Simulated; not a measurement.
Nudged elastic band run: FH7SW

Input:

```yaml
crystal:
  periodic: [false, false, false]
  atoms:
    - { symbol: W, position_ang: [0.289661, 0.031021, 0.295802] }
    - { symbol: F, position_ang: [1.629406, -0.618908, 1.495355] }
    - { symbol: H, position_ang: [0.215612, -1.560248, -0.242838] }
    - { symbol: H, position_ang: [1.298858, -0.597847, -0.907236] }
    - { symbol: H, position_ang: [0.522965, 1.233291, -0.896131] }
    - { symbol: H, position_ang: [-1.295979, -0.647383, 0.32408] }
    - { symbol: H, position_ang: [-0.362457, -0.326057, -1.225025] }
    - { symbol: S, position_ang: [0.437711, 2.241113, 2.037298] }
    - { symbol: H, position_ang: [1.45548, 2.708097, 1.257785] }
    - { symbol: H, position_ang: [1.268343, 1.541321, 2.842411] }
basis:
  gaussian: { orbitals: def2-SVP }
hamiltonian:
  xc: pbe0
  dispersion: d4
neb:
  order_check: false
  images: 5
  f_tol: 0.03
  max_iterations: 60
  final_atoms:
    - { symbol: W, position_ang: [0.19359406, 0.29388946, -0.28896189] }
    - { symbol: F, position_ang: [0.60027124, -0.42546336, 2.33365506] }
    - { symbol: H, position_ang: [1.75102098, -0.14307258, 0.09438943] }
    - { symbol: H, position_ang: [-0.91605599, 0.86906488, 0.81393279] }
    - { symbol: H, position_ang: [-1.00282815, -0.74665314, 0.259328] }
    - { symbol: H, position_ang: [0.53150189, -1.35484132, -0.19258392] }
    - { symbol: H, position_ang: [-0.04709881, 0.80108016, -1.91690738] }
    - { symbol: S, position_ang: [1.07395662, 2.15036271, 0.88155017] }
    - { symbol: H, position_ang: [2.4032695, 2.08764753, 0.61505965] }
    - { symbol: H, position_ang: [0.87196866, 0.47238566, 2.38203908] }
  initial_path:
    images:
      - { positions_ang: [[0.289661, 0.031021, 0.295802], [1.629406, -0.618908, 1.495355], [0.215612, -1.560248, -0.242838], [1.298858, -0.597847, -0.907236], [0.522965, 1.233291, -0.896131], [-1.295979, -0.647383, 0.32408], [-0.362457, -0.326057, -1.225025], [0.437711, 2.241113, 2.037298], [1.45548, 2.708097, 1.257785], [1.268343, 1.541321, 2.842411]] }
      - { positions_ang: [[0.20293125, 0.03961842, 0.17417804], [0.89758388, -0.00508668, 1.5632663], [0.58609196, -1.25161947, 0.11266047], [1.21857753, 0.04855119, -0.7946696], [-0.07405946, 1.07152364, -0.91801972], [-1.19701036, -0.84082901, 0.35985235], [-0.0766148, -0.50223319, -1.30049952], [1.04491314, 1.8886258, 1.69360498], [1.78659739, 2.03776743, 1.60692737], [1.07058946, 1.51808185, 2.48420033]] }
      - { positions_ang: [[0.1162015, 0.04821585, 0.05255408], [0.16576176, 0.60873464, 1.63117761], [0.95657192, -0.94299093, 0.46815894], [1.13829706, 0.69494938, -0.6821032], [-0.67108391, 0.90975629, -0.93990845], [-1.09804172, -1.03427502, 0.3956247], [0.20922739, -0.67840937, -1.37597404], [1.65211528, 1.53613861, 1.34991196], [2.11771479, 1.36743787, 1.95606975], [0.87283591, 1.49484269, 2.12598965]] }
      - { positions_ang: [[0.02947176, 0.05681327, -0.06906988], [-0.56606036, 1.22255595, 1.69908891], [1.32705188, -0.6343624, 0.82365742], [1.05801659, 1.34134757, -0.5695368], [-1.26810837, 0.74798893, -0.96179717], [-0.99907308, -1.22772104, 0.43139705], [0.49506959, -0.85458556, -1.45144857], [2.25931742, 1.18365141, 1.00621895], [2.44883218, 0.6971083, 2.30521212], [0.67508237, 1.47160354, 1.76777898]] }
      - { positions_ang: [[0.08417919, 0.13583867, -0.14236722], [-0.17728316, 0.67321618, 1.91061096], [1.46837491, -0.47059912, 0.58056809], [0.3999924, 1.18392001, -0.10838027], [-1.17968163, 0.24977491, -0.55475545], [-0.48888142, -1.27009446, 0.22340339], [0.31434679, -0.30269698, -1.6066015], [1.86419716, 1.50588851, 0.96466269], [2.43364462, 1.16062138, 1.74182796], [0.74071113, 1.13853091, 1.97253235]] }
      - { positions_ang: [[0.13888663, 0.21486406, -0.21566455], [0.21149404, 0.12387641, 2.12213301], [1.60969795, -0.30683585, 0.33747876], [-0.25803179, 1.02649244, 0.35277626], [-1.09125489, -0.24843911, -0.14771372], [0.02131024, -1.31246789, 0.01540973], [0.13362399, 0.24919159, -1.76175444], [1.46907689, 1.82812561, 0.92310643], [2.41845706, 1.62413445, 1.17844381], [0.80633989, 0.80545829, 2.17728572]] }
      - { positions_ang: [[0.19359406, 0.29388946, -0.28896189], [0.60027124, -0.42546336, 2.33365506], [1.75102098, -0.14307258, 0.09438943], [-0.91605599, 0.86906488, 0.81393279], [-1.00282815, -0.74665314, 0.259328], [0.53150189, -1.35484132, -0.19258392], [-0.04709881, 0.80108016, -1.91690738], [1.07395662, 2.15036271, 0.88155017], [2.4032695, 2.08764753, 0.61505965], [0.87196866, 0.47238566, 2.38203908]] }
```

Run as:

```bash
$ dft run input.yaml --threads 2 --pin off --max-ram 3072MiB --backend cpu --events-out ev --progress --plain --runs-dir out
```

Output, in part (warnings, iteration lines):

```
WARN: NEB end point (image 0): max|allowed force component| = 9.977e-1 eV/Å (the criterion of neb.relax_end_points is 1.000e-2). That is over neb.f_tol: it is no minimum, so the barrier can be far off. Relax it first
WARN: NEB end point (image 6): max|allowed force component| = 3.243e-2 eV/Å (the criterion of neb.relax_end_points is 1.000e-2). That is over neb.f_tol: it is no minimum, so the barrier can be far off. Relax it first
NEB iter   1: max|band force component| = 9.347e1 eV/Å  barrier→ = 34.1498 eV  barrier← = 33.5057 eV  Δτ_max = 0.2000 Å  (275 SCF iters)
NEB iter   2: max|band force component| = 2.545e1 eV/Å  barrier→ = 13.8009 eV  barrier← = 13.1568 eV  Δτ_max = 0.1973 Å  (213 SCF iters)
NEB iter   3: max|band force component| = 1.345e1 eV/Å  barrier→ = 6.7809 eV  barrier← = 6.1368 eV  Δτ_max = 0.2000 Å  (201 SCF iters)
NEB iter   4: max|band force component| = 5.309e0 eV/Å  barrier→ = 3.3105 eV  barrier← = 2.6664 eV  Δτ_max = 0.2000 Å  (195 SCF iters)
NEB iter   5: max|band force component| = 2.920e0 eV/Å  barrier→ = 1.7917 eV  barrier← = 1.1476 eV  Δτ_max = 0.2000 Å  (193 SCF iters)
NEB iter   6: max|band force component| = 1.807e0 eV/Å  barrier→ = 1.8114 eV  barrier← = 1.1673 eV  Δτ_max = 0.2000 Å  (187 SCF iters)
NEB iter   7: max|band force component| = 1.673e0 eV/Å  barrier→ = 2.1518 eV  barrier← = 1.5076 eV  Δτ_max = 0.2000 Å  (189 SCF iters)
NEB iter   8: max|band force component| = 1.813e0 eV/Å  barrier→ = 2.4389 eV  barrier← = 1.7948 eV  Δτ_max = 0.1041 Å  (180 SCF iters)
NEB iter   9: max|band force component| = 1.402e0 eV/Å  barrier→ = 2.4493 eV  barrier← = 1.8051 eV  Δτ_max = 0.1013 Å  (176 SCF iters)
NEB iter  10: max|band force component| = 6.126e-1 eV/Å  barrier→ = 2.3284 eV  barrier← = 1.6843 eV  Δτ_max = 0.2000 Å  (177 SCF iters)
NEB iter  11: max|band force component| = 1.535e0 eV/Å  barrier→ = 1.9614 eV  barrier← = 1.3173 eV  Δτ_max = 0.1026 Å  (179 SCF iters)
NEB iter  12: max|band force component| = 1.135e0 eV/Å  barrier→ = 1.7768 eV  barrier← = 1.1327 eV  Δτ_max = 0.1018 Å  (166 SCF iters)
NEB iter  13: max|band force component| = 7.827e-1 eV/Å  barrier→ = 1.5575 eV  barrier← = 0.9134 eV  Δτ_max = 0.1005 Å  (171 SCF iters)
NEB iter  14: max|band force component| = 8.406e-1 eV/Å  barrier→ = 1.3990 eV  barrier← = 0.7549 eV  Δτ_max = 0.1003 Å  (172 SCF iters)
NEB iter  15: max|band force component| = 6.021e-1 eV/Å  barrier→ = 1.3173 eV  barrier← = 0.6732 eV  Δτ_max = 0.1018 Å  (167 SCF iters)
NEB iter  16: max|band force component| = 7.221e-1 eV/Å  barrier→ = 1.2689 eV  barrier← = 0.6248 eV  Δτ_max = 0.0504 Å  (168 SCF iters)
NEB iter  17: max|band force component| = 3.587e-1 eV/Å  barrier→ = 1.2136 eV  barrier← = 0.5695 eV  CI = image 5  Δτ_max = 0.1047 Å  (167 SCF iters)
NEB iter  18: max|band force component| = 9.451e-1 eV/Å  barrier→ = 1.2327 eV  barrier← = 0.5886 eV  CI = image 5  Δτ_max = 0.0503 Å  (165 SCF iters)
NEB iter  19: max|band force component| = 1.139e0 eV/Å  barrier→ = 1.2463 eV  barrier← = 0.6022 eV  CI = image 5  Δτ_max = 0.1031 Å  (164 SCF iters)
NEB iter  20: max|band force component| = 1.557e0 eV/Å  barrier→ = 1.2783 eV  barrier← = 0.6342 eV  CI = image 5  Δτ_max = 0.2000 Å  (164 SCF iters)
NEB iter  21: max|band force component| = 2.696e0 eV/Å  barrier→ = 1.3962 eV  barrier← = 0.7521 eV  CI = image 5  Δτ_max = 0.2000 Å  (174 SCF iters)
NEB iter  22: max|band force component| = 3.215e0 eV/Å  barrier→ = 1.5347 eV  barrier← = 0.8906 eV  CI = image 5  Δτ_max = 0.1994 Å  (168 SCF iters)
NEB iter  23: max|band force component| = 4.015e0 eV/Å  barrier→ = 1.8894 eV  barrier← = 1.2453 eV  CI = image 5  Δτ_max = 0.2000 Å  (169 SCF iters)
NEB iter  24: max|band force component| = 4.166e0 eV/Å  barrier→ = 2.1383 eV  barrier← = 1.4942 eV  CI = image 5  Δτ_max = 0.1969 Å  (170 SCF iters)
NEB iter  25: max|band force component| = 4.072e0 eV/Å  barrier→ = 2.1910 eV  barrier← = 1.5468 eV  CI = image 5  Δτ_max = 0.2000 Å  (166 SCF iters)
NEB iter  26: max|band force component| = 3.933e0 eV/Å  barrier→ = 2.3334 eV  barrier← = 1.6893 eV  CI = image 5  Δτ_max = 0.2000 Å  (176 SCF iters)
NEB iter  27: max|band force component| = 3.565e0 eV/Å  barrier→ = 2.4952 eV  barrier← = 1.8511 eV  CI = image 5  Δτ_max = 0.1997 Å  (169 SCF iters)
NEB iter  28: max|band force component| = 3.063e0 eV/Å  barrier→ = 2.6155 eV  barrier← = 1.9714 eV  CI = image 5  Δτ_max = 0.2000 Å  (171 SCF iters)
NEB iter  29: max|band force component| = 2.552e0 eV/Å  barrier→ = 2.7665 eV  barrier← = 2.1224 eV  CI = image 5  Δτ_max = 0.2000 Å  (171 SCF iters)
NEB iter  30: max|band force component| = 2.414e0 eV/Å  barrier→ = 3.0836 eV  barrier← = 2.4395 eV  CI = image 5  Δτ_max = 0.2000 Å  (172 SCF iters)
NEB iter  31: max|band force component| = 1.713e0 eV/Å  barrier→ = 3.2793 eV  barrier← = 2.6352 eV  CI = image 5  Δτ_max = 0.2000 Å  (172 SCF iters)
NEB iter  32: max|band force component| = 1.240e0 eV/Å  barrier→ = 3.1463 eV  barrier← = 2.5022 eV  CI = image 5  Δτ_max = 0.2000 Å  (177 SCF iters)
NEB iter  33: max|band force component| = 1.335e0 eV/Å  barrier→ = 2.7429 eV  barrier← = 2.0988 eV  CI = image 5  Δτ_max = 0.2000 Å  (168 SCF iters)
NEB iter  34: max|band force component| = 2.391e0 eV/Å  barrier→ = 2.3837 eV  barrier← = 1.7396 eV  CI = image 5  Δτ_max = 0.1004 Å  (168 SCF iters)
NEB iter  35: max|band force component| = 2.373e0 eV/Å  barrier→ = 2.3857 eV  barrier← = 1.7416 eV  CI = image 5  Δτ_max = 0.2000 Å  (160 SCF iters)
NEB iter  36: max|band force component| = 1.294e0 eV/Å  barrier→ = 2.3022 eV  barrier← = 1.6581 eV  CI = image 5  Δτ_max = 0.1978 Å  (174 SCF iters)
NEB iter  37: max|band force component| = 9.372e-1 eV/Å  barrier→ = 2.2408 eV  barrier← = 1.5967 eV  CI = image 5  Δτ_max = 0.1985 Å  (170 SCF iters)
NEB iter  38: max|band force component| = 4.978e-1 eV/Å  barrier→ = 2.1539 eV  barrier← = 1.5098 eV  CI = image 5  Δτ_max = 0.1975 Å  (165 SCF iters)
NEB iter  39: max|band force component| = 7.785e-1 eV/Å  barrier→ = 1.9900 eV  barrier← = 1.3459 eV  CI = image 5  Δτ_max = 0.1002 Å  (169 SCF iters)
NEB iter  40: max|band force component| = 8.105e-1 eV/Å  barrier→ = 1.9017 eV  barrier← = 1.2575 eV  CI = image 5  Δτ_max = 0.1998 Å  (165 SCF iters)
NEB iter  41: max|band force component| = 8.774e-1 eV/Å  barrier→ = 1.6842 eV  barrier← = 1.0401 eV  CI = image 5  Δτ_max = 0.2000 Å  (167 SCF iters)
NEB iter  42: max|band force component| = 6.494e-1 eV/Å  barrier→ = 1.4138 eV  barrier← = 0.7697 eV  CI = image 5  Δτ_max = 0.2000 Å  (162 SCF iters)
NEB iter  43: max|band force component| = 5.748e-1 eV/Å  barrier→ = 1.1893 eV  barrier← = 0.5452 eV  CI = image 5  Δτ_max = 0.2000 Å  (163 SCF iters)
NEB iter  44: max|band force component| = 5.880e-1 eV/Å  barrier→ = 1.0615 eV  barrier← = 0.4174 eV  CI = image 5  Δτ_max = 0.1915 Å  (163 SCF iters)
NEB iter  45: max|band force component| = 7.875e-1 eV/Å  barrier→ = 1.0252 eV  barrier← = 0.3811 eV  CI = image 5  Δτ_max = 0.1004 Å  (160 SCF iters)
NEB iter  46: max|band force component| = 6.396e-1 eV/Å  barrier→ = 1.0055 eV  barrier← = 0.3614 eV  CI = image 5  Δτ_max = 0.1006 Å  (160 SCF iters)
NEB iter  47: max|band force component| = 5.897e-1 eV/Å  barrier→ = 1.0126 eV  barrier← = 0.3685 eV  CI = image 5  Δτ_max = 0.2000 Å  (162 SCF iters)
NEB iter  48: max|band force component| = 5.861e-1 eV/Å  barrier→ = 1.0396 eV  barrier← = 0.3955 eV  CI = image 5  Δτ_max = 0.2000 Å  (162 SCF iters)
NEB iter  49: max|band force component| = 5.552e-1 eV/Å  barrier→ = 1.0903 eV  barrier← = 0.4462 eV  CI = image 5  Δτ_max = 0.2000 Å  (163 SCF iters)
NEB iter  50: max|band force component| = 5.788e-1 eV/Å  barrier→ = 1.1661 eV  barrier← = 0.5220 eV  CI = image 5  Δτ_max = 0.1002 Å  (160 SCF iters)
NEB iter  51: max|band force component| = 6.101e-1 eV/Å  barrier→ = 1.2565 eV  barrier← = 0.6124 eV  CI = image 5  Δτ_max = 0.1002 Å  (166 SCF iters)
NEB iter  52: max|band force component| = 5.922e-1 eV/Å  barrier→ = 1.2828 eV  barrier← = 0.6387 eV  CI = image 5  Δτ_max = 0.2000 Å  (164 SCF iters)
NEB iter  53: max|band force component| = 5.315e-1 eV/Å  barrier→ = 1.3215 eV  barrier← = 0.6774 eV  CI = image 5  Δτ_max = 0.1999 Å  (160 SCF iters)
NEB iter  54: max|band force component| = 5.401e-1 eV/Å  barrier→ = 1.3637 eV  barrier← = 0.7196 eV  CI = image 5  Δτ_max = 0.1950 Å  (164 SCF iters)
NEB iter  55: max|band force component| = 5.755e-1 eV/Å  barrier→ = 1.4088 eV  barrier← = 0.7647 eV  CI = image 5  Δτ_max = 0.1971 Å  (163 SCF iters)
NEB iter  56: max|band force component| = 7.250e-1 eV/Å  barrier→ = 1.4997 eV  barrier← = 0.8556 eV  CI = image 5  Δτ_max = 0.1920 Å  (163 SCF iters)
NEB iter  57: max|band force component| = 8.219e-1 eV/Å  barrier→ = 1.5891 eV  barrier← = 0.9450 eV  CI = image 5  Δτ_max = 0.1850 Å  (155 SCF iters)
NEB iter  58: max|band force component| = 7.435e-1 eV/Å  barrier→ = 1.6155 eV  barrier← = 0.9714 eV  CI = image 5  Δτ_max = 0.1827 Å  (148 SCF iters)
NEB iter  59: max|band force component| = 4.718e-1 eV/Å  barrier→ = 1.5520 eV  barrier← = 0.9079 eV  CI = image 5  Δτ_max = 0.1021 Å  (160 SCF iters)
NEB iter  60: max|band force component| = 5.218e-1 eV/Å  barrier→ = 1.4984 eV  barrier← = 0.8543 eV  CI = image 5  Δτ_max = 0.2000 Å  (155 SCF iters)
Error: NEB band did not converge after 60 iterations: max|band force component| = 5.22e-1 eV/Å (threshold 3.0e-2); raise `neb.max_iterations` in a new run, which can start from the last band evaluated (`neb.initial_path`, with `crystal.atoms` and `neb.final_atoms` set to its first and last images), …
```

It did not converge within its limit. The band didn't meet its force threshold, so its energies are provisional: the largest band force was still 0.52 eV/Å, and over the last iterations the top moved between 1.50 and 1.62 eV. Neighbouring images lie up to 3.8 Å apart, so the band is torn or far too coarse. The end points aren't both relaxed to the band's threshold either. Inner images lie below an end point, which means an intermediate or an end that isn't the lowest structure nearby. The orbitals stay closed-shell, which can raise the energy where a bond breaks towards radicals; this wasn't checked here.

Final band (atoms are numbered from 1 in the order of the input):

```json
{"image": "0", "path coordinate (Å)": "0.00", "energy (eV)": "0.00", "W1–F2 (Å)": "1.91", "S8–H10 (Å)": "1.35", "F2–H10 (Å)": "2.57"}
{"image": "1", "path coordinate (Å)": "3.84", "energy (eV)": "-0.58", "W1–F2 (Å)": "1.85", "S8–H10 (Å)": "1.35", "F2–H10 (Å)": "2.88"}
{"image": "2", "path coordinate (Å)": "7.68", "energy (eV)": "-0.58", "W1–F2 (Å)": "1.85", "S8–H10 (Å)": "1.35", "F2–H10 (Å)": "2.86"}
{"image": "3", "path coordinate (Å)": "11.52", "energy (eV)": "-0.57", "W1–F2 (Å)": "1.85", "S8–H10 (Å)": "1.35", "F2–H10 (Å)": "2.70"}
{"image": "4", "path coordinate (Å)": "15.36", "energy (eV)": "-0.36", "W1–F2 (Å)": "1.90", "S8–H10 (Å)": "1.36", "F2–H10 (Å)": "2.37"}
{"image": "5", "path coordinate (Å)": "19.20", "energy (eV)": "1.50", "W1–F2 (Å)": "3.76", "S8–H10 (Å)": "3.11", "F2–H10 (Å)": "0.93"}
{"image": "6", "path coordinate (Å)": "21.90", "energy (eV)": "0.64", "W1–F2 (Å)": "2.75", "S8–H10 (Å)": "2.26", "F2–H10 (Å)": "0.94"}
```

Time of the run: 16 min on 2 threads of Arm Neoverse V1 (shared host), peak memory 0.23 GiB.
